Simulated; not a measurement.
One change: `B[CH](C)[GeH3]` becomes `BC(C)[SeH]`.

PBE0-D4/def2-TZVP geometries, multiplicity 1. Each molecule was computed in one conformer, which needn't be the lowest.

Scalar relativity is left out up to krypton.

| property | `B[CH](C)[GeH3]` |
| --- | --- |
| HOMO–LUMO gap (B3LYP/def2-TZVPP) / eV | 6.71 |
| HOMO–LUMO gap (PBE/def2-TZVPP) / eV | 5.03 |
| HOMO energy (PBE/def2-TZVPP) / eV | -6.89 |
| size of the dipole moment (ωB97M-V/def2-TZVPP) / D | 1.18 |
| HOMO energy (PBE0/def2-TZVPP) / eV | -8.05 |
| LUMO energy (PBE/def2-TZVPP) / eV | -1.86 |

Give the same properties after the change, and the shifts. (Best estimate.)

The calculation gave: 
```
                                          property  `BC(C)[SeH]`  shift
             HOMO–LUMO gap (B3LYP/def2-TZVPP) / eV          4.39  -2.32
               HOMO–LUMO gap (PBE/def2-TZVPP) / eV          2.69  -2.34
                 HOMO energy (PBE/def2-TZVPP) / eV         -5.40   1.49
size of the dipole moment (ωB97M-V/def2-TZVPP) / D          1.57   0.39
                HOMO energy (PBE0/def2-TZVPP) / eV         -6.55   1.50
                 LUMO energy (PBE/def2-TZVPP) / eV         -2.71  -0.85
```

With PBE0 the HOMO rises by 1.50 eV and the LUMO falls by 0.77 eV, so the gap narrows by about 2.27 eV. PBE moves the HOMO by 1.49 eV and ωB97M-V by 1.45 eV. Dipoles are sizes alone; their direction can turn.

B3LYP here is the variant with VWN-RPA as its local correlation; programs differ in this.

Spin–orbit coupling is left out; it splits and shifts lone-pair levels of the heavy atoms by tenths of an eV.

Positive LUMOs are unbound, so they and the gaps depend on the basis.

Wall-clock times of runs on species here (11 to 13 atoms): PBE0-D4/def2-TZVPP single point (2 runs), 2.6 to 3.6 s each; wB97M-V/def2-TZVPP single point (2 runs), 10 to 15 s each; PBE0-D4/def2-TZVP relaxation (2 runs), 40 to 43 s each. They ran on 4 threads of Arm Neoverse V1 or Arm Neoverse V2. The hosts were shared, and the program was a development build.
